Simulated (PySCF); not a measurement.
## At2, r²SCAN: how much the basis matters

PySCF, UKS reference; singlet, unpaired electrons none; De to At + At without counterpoise correction.

```tsv
basis	relativity	functions	Re (Å)	ωe (cm⁻¹)	De (eV)
cc-pVDZ-PP	scalar-relativistic core potentials	46	2.889	154	1.69
def2-SVP	scalar-relativistic core potentials	52	2.891	154	1.70
def2-TZVPP	scalar-relativistic core potentials	100	2.852	159	1.81
```

(1) How does each smaller set differ from the one with most functions, def2-TZVPP?

These are scalar-relativistic numbers at best; spin–orbit coupling would shift them, the dissociation energy most.

Answers

(1) cc-pVDZ-PP: +3.7 pm, -3.1 % in ωe, -0.12 eV in De; def2-SVP: +3.9 pm, -3.1 % in ωe, -0.11 eV in De. All at r²SCAN; the set with most functions is neither the basis-set limit nor always the best.
